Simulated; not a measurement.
Es6+, 93 electrons, occupied as [Rn] 5f7.

Method: Dirac Kohn-Sham, PBE, spin-unpolarised, spherical densities, finite nucleus; open shells fill j = l - 1/2 first; Fermi nuclear charge, rms radius 5.85 fm (estimated from 0.836 A^(1/3) + 0.57 fm); computed with a radial shooting solver on a logarithmic mesh with Libxc functionals.

Energy parts (hartree):
| part | energy |
|---|---|
| total | -33961.6780 |
| kinetic | 43407.6655 |
| electron-nucleus | -89060.7586 |
| Hartree | 12238.0298 |
| exchange-correlation | -546.6148 |

Orbitals (lengths in bohr, moments of r in powers of bohr):
1s1/2: occ. 2; eigenvalue (hartree) -5096.157; <r^4> 1.315e-07
2s1/2: occ. 2; eigenvalue (hartree) -981.9481; <r^4> 0.00001713
2p1/2: occ. 2; eigenvalue (hartree) -950.8146; <r^4> 9.524e-06
2p3/2: occ. 4; eigenvalue (hartree) -746.9063; <r^4> 0.00002060
3s1/2: occ. 2; eigenvalue (hartree) -255.9614; <r^4> 0.0006081
3p1/2: occ. 2; eigenvalue (hartree) -241.4107; <r^4> 0.0005068
3p3/2: occ. 4; eigenvalue (hartree) -193.5324; <r^4> 0.0008867
3d3/2: occ. 4; eigenvalue (hartree) -170.5496; <r^4> 0.0005502
3d5/2: occ. 6; eigenvalue (hartree) -161.2790; <r^4> 0.0006422
4s1/2: occ. 2; eigenvalue (hartree) -70.26331; <r^4> 0.01189
4p1/2: occ. 2; eigenvalue (hartree) -63.49046; <r^4> 0.01185
4p3/2: occ. 4; eigenvalue (hartree) -50.54820; <r^4> 0.01946
4d3/2: occ. 4; eigenvalue (hartree) -39.82354; <r^4> 0.01954
4d5/2: occ. 6; eigenvalue (hartree) -37.51235; <r^4> 0.02228
4f5/2: occ. 6; eigenvalue (hartree) -23.38710; <r^4> 0.02100
4f7/2: occ. 8; eigenvalue (hartree) -22.74899; <r^4> 0.02234
5s1/2: occ. 2; eigenvalue (hartree) -18.52493; <r^4> 0.1942
5p1/2: occ. 2; eigenvalue (hartree) -15.73460; <r^4> 0.2239
5p3/2: occ. 4; eigenvalue (hartree) -12.39161; <r^4> 0.3685
5d3/2: occ. 4; eigenvalue (hartree) -8.27888; <r^4> 0.5551
5d5/2: occ. 6; eigenvalue (hartree) -7.77462; <r^4> 0.6385
6s1/2: occ. 2; eigenvalue (hartree) -4.98671; <r^4> 3.760
6p1/2: occ. 2; eigenvalue (hartree) -4.07992; <r^4> 5.269
6p3/2: occ. 4; eigenvalue (hartree) -3.41829; <r^4> 8.855
5f5/2: occ. 6; eigenvalue (hartree) -3.20090; <r^4> 2.204
5f7/2: occ. 1; eigenvalue (hartree) -3.11832; <r^4> 2.387
6d3/2: occ. 0; eigenvalue (hartree) -2.28358; <r^4> 20.81
6d5/2: occ. 0; eigenvalue (hartree) -2.20878; <r^4> 23.52
7s1/2: occ. 0; eigenvalue (hartree) -2.01884; <r^4> 59.76

The highest occupied level is 5f7/2 at -84.854 eV. The density falls to 0.001 e/bohr^3 at r = 2.98 bohr. For comparison, the ionisation energy in NIST's Atomic Spectra Database is 97 eV (theoretical). In exact Kohn-Sham theory the highest level is minus the ionisation energy, but local and semilocal functionals leave it too shallow, through self-interaction and a potential that decays too fast; potentials with the right tail come closer. The electron density at the nucleus is 1.12e+07 e/bohr^3.

Beside tabulated values, note that spin-unpolarised runs miss the spin-polarisation part of the exchange energy of open shells.

Time and hardware: the run behind this took 0.19 s (wall time) on one thread (processor not recorded).
